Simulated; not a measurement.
Computed with an electronic-structure code on PBE0-D4/def2-TZVP structures; ΔE is electronic, products minus reactants. CCSD(T)/CBS adds triple-zeta CCSD(T) − MP2 to the extrapolated MP2 energy (def2 sets, frozen cores). DFT in def2-TZVPP. B3LYP here is the variant with VWN-RPA as its local correlation; programs differ in this. One conformer a species, not always the lowest.

Consider the ligand exchange at a B–C bond: `B/C=C/[SiH3]` + `C=C([SiH3])S` → `BSC(=C)[SiH3]` + `C=C[SiH3]`.

**Question.** Is it downhill or uphill in electronic energy at CCSD(T)/CBS, and by how much? (Estimate.)

**Answer.** The calculation gave: Downhill: ΔE = -87.5 kJ/mol.

**Question.** What do these levels give: PBE-D4, PBE0-D4, B3LYP-D4, ωB97X-V, B2PLYP, PBE, B3LYP, HF/def2-TZVPP, CCSD/def2-TZVPP, HF/def2-QZVPP, MP2/CBS(def2), CCSD/CBS(def2)? (Best estimate.)

**Answer.** Computed: PBE-D4 -90.1, PBE0-D4 -88.7, B3LYP-D4 -84.1, ωB97X-V -84.7, B2PLYP -83.6, PBE -87.6, B3LYP -79.9, HF/def2-TZVPP -70.9, CCSD/def2-TZVPP -84.0, HF/def2-QZVPP -70.4, MP2/CBS(def2) -89.2, CCSD/CBS(def2) -84.3 kJ/mol.

Largest T1 diagnostic among the species: 0.014.

In def2-TZVPP, CCSD(T) changes the Hartree–Fock value by −16.3 kJ/mol (the triples alone add −3.3 kJ/mol) and MP2 changes it by −18.0 kJ/mol. The D4 term adds −4.2 kJ/mol with B3LYP and −2.2 kJ/mol with PBE0; it sums over pairs of atoms, weighted by their polarisabilities, and B3LYP, whose exchange is more repulsive, gets the larger term.

Wall times of runs on species here (9 to 12 atoms): PBE-D4/def2-TZVPP single point (4 runs), 1.9 to 3.7 s each on 2 to 4 threads; PBE0-D4/def2-TZVP vibrational analysis (3 runs), 65 s to 3.2 min each on 2 threads. They ran on Arm Neoverse V1 or Arm Neoverse V2 (where recorded). Some hosts were shared with other jobs. The program was a development build.
